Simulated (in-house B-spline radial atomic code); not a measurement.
Radial electron density of the americium ion Am²⁺, [Rn] 5f7. Level of theory: scalar-relativistic (X2C) CAM-B3LYP, spin-polarised, spherical fractional occupations, exact exchange averaged over the configuration, Fermi nucleus of rms radius 5.9048 fm; calculated with an all-electron radial atomic-structure program (B-spline basis).

One-electron X2C: radii and densities carry no picture-change correction, so inner-shell <1/r> comes out high (for 1s by about 2 % at Z = 33, 5 % at 54, 10 % at 75, 30 % at 118) and <r> low.

Columns: r (bohr), 4πr²n(r) (electrons per bohr), bar.

```
0.000211    7.746 ##
0.000262    10.11 ##
0.000326    13.11 ###
0.000406     16.9 ####
0.000505    21.61 #####
0.000628    27.46 ######
0.000782    34.69 ########
0.000973    43.45 ##########
 0.00121     53.9 #############
 0.00151    66.32 ###############
 0.00188    80.32 ###################
 0.00233    95.29 ######################
 0.00291    111.4 ##########################
 0.00362    126.5 #############################
  0.0045    139.2 ################################
  0.0056    147.5 ##################################
 0.00697    149.7 ###################################
 0.00867      145 ##################################
  0.0108      135 ###############################
  0.0134    124.7 #############################
  0.0167    120.7 ############################
  0.0208      130 ##############################
  0.0259    152.7 ####################################
  0.0322      178 #########################################
  0.0401    188.8 ############################################
  0.0499    175.6 #########################################
  0.0621      153 ####################################
  0.0773    150.2 ###################################
  0.0962      172 ########################################
    0.12    180.7 ##########################################
   0.149    149.3 ###################################
   0.185    115.4 ###########################
   0.231    121.5 ############################
   0.287    132.7 ###############################
   0.357    103.1 ########################
   0.445    60.63 ##############
   0.554    44.98 ##########
   0.689    41.49 ##########
   0.857    31.32 #######
    1.07    20.33 #####
    1.33    14.06 ###
    1.65    9.399 ##
    2.06    4.902 #
    2.56    1.876 
    3.19   0.4936 
    3.96  0.09084 
    4.93  0.01083 
    6.14 0.0008355
```

On this grid the curve has 4 maxima, near 0.00697, 0.0401, 0.12, 0.287 bohr.

The 6p up radial function P(r) = rR(r), positive near the nucleus:

```csv
r (bohr),P
0.000406,0.001164
0.000628,0.002058
0.000973,0.003696
0.00151,0.006746
0.00233,0.01234
0.00362,0.02282
0.0056,0.04136
0.00867,0.07224
0.0134,0.1166
0.0208,0.163
0.0322,0.167
0.0499,0.05749
0.0773,-0.1559
0.12,-0.2074
0.185,0.1357
0.287,0.2894
0.445,-0.2847
0.689,-0.3526
1.07,0.5516
1.65,0.8869
2.56,0.436
3.96,0.07931
6.14,0.003622
```

Timing: the run behind this needed 11 s of wall time on one thread (processor not recorded).
